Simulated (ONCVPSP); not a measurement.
**Pseudopotential generation for Pu: ONCV, PBE, scalar-relativistic.**

- Element: plutonium (Pu)
- Generator: ONCVPSP 4.0.1
- Type: optimised norm-conserving Vanderbilt (ONCV)
- Functional: PBE
- Relativity: scalar-relativistic
- Frozen core: [Xe] 4f14 5d10
- Valence charge: 16
- Reference configuration: 5f6 6s2 6p6 7s1 7p1
- Partial waves: 6s+7s: rc 2.50 bohr, ncon 4, nbas 7, qcut 5.3 1/bohr, 3 projectors, debl 3.1 Ha; 6p+7p: rc 2.50 bohr, ncon 4, nbas 8, qcut 4.4 1/bohr, 2 projectors; d scattering state at 0.13 Ha: rc 2.50 bohr, ncon 3, nbas 7, qcut 5.5 1/bohr, 1 projector; 5f: rc 1.30 bohr, ncon 3, nbas 8, qcut 7.6 1/bohr, 1 projector
- Local potential: polynomial inside 0.90 bohr (lpopt 5, dvloc0 0 Ha)
- Core correction: none

In the d channel the program set the typed energies aside and used 0.050 Ha.

Does the potential have ghost states?

Ghosts flagged at negative energy: s at -375.9 eV, p at -235.9 eV, d at -115.4 eV; GHOST(+) flagged for s at 189.1 eV. A true bound ghost makes a file unfit for plane-wave use.

Tests: 5f6 6s2 6p6 7s2 7p0; 5f6 6s2 6p6 7s1 7p0; 5f6 6s2 6p6 7s0 7p0; 5f5 6s2 6p6 7s2 7p0. Which has the largest error in its energy relative to the reference configuration, and how large is it?

5f5 6s2 6p6 7s2 7p0, with +65 meV (all-electron minus pseudo) on +4.16 eV.

Time and hardware: the ONCVPSP run behind this needed 7.9 s of wall time on one thread (processor not recorded).
